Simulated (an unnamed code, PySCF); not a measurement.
Ga(Cl)3(SH2) (Cl3GaH2S), SMILES S.[Cl][Ga]([Cl])[Cl] (of its parts, which are bonded in the computed structure), neutral, multiplicity 1.

The structure is a stationary point at ωB97X-D3(BJ)/def2-SVP. The geometry has at least one imaginary mode, so it is a saddle point at that level. The structure was generated by enumeration; whether it is a known compound was not checked.

Vertical ionisation energy (IE) and electron affinity (EA) in eV. Rows of orbital energies are one-electron estimates. Where ΔSCF, EOM or ADC give a negative EA the extra electron is unbound and the value depends on the basis.

| level | IE | EA |
|---|---|---|
| −ε(HOMO), −ε(LUMO), r2SCAN/def2-TZVP (PySCF) | 7.77 | 1.84 |
| −ε(HOMO), −ε(LUMO), PBE/def2-TZVP (PySCF) | 7.38 | 2.07 |
| ΔSCF, PBE/def2-SVPD (unnamed code), final states of multiplicity 2 and 2 | 10.21 | 0.25 |

**Question.** What vertical singlet–triplet gap does ΔSCF give with PBE/def2-SVPD (unnamed code)? (An estimate is asked for; the answer gives what the named calculation found.)

**Answer.** 5.40 eV (triplet above singlet where positive).
